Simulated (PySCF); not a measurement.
PySCF was given this input:
```python
from pyscf import gto, scf, cc

mol = gto.Mole()
mol.atom = '''
    Cl    1.83526378   -0.19392347    0.10983362
    C     0.39670857   -0.97066972    0.11189349
    C    -0.86870077   -0.74728406    0.02765196
    Cl   -1.57280891    0.88873618   -0.16270668
    H    -1.62977964   -1.50409344    0.06156942
'''
mol.basis = '3-21g'
mol.spin = 1
mol.verbose = 5
mol.build()

mf = scf.UHF(mol)
mf = mf.density_fit(auxbasis='def2-universal-jkfit')
mf.kernel()

mycc = cc.CCSD(mf)
mycc.kernel()
et = mycc.ccsd_t()
print('E(CCSD(T)) = %.10f' % (mycc.e_tot + et))
mf.analyze()
```

What does this run give for the coupled-cluster correlation energy (without the perturbative part), SCF-reference HOMO energy, SCF-reference <S^2>?


```yaml
coupled-cluster correlation energy (without the perturbative part): -0.2868 Eh
SCF-reference HOMO energy: -10.80 eV
SCF-reference <S^2>: 0.975
```

These values belong to the state on which the SCF converged, which isn't shown to be the lowest.
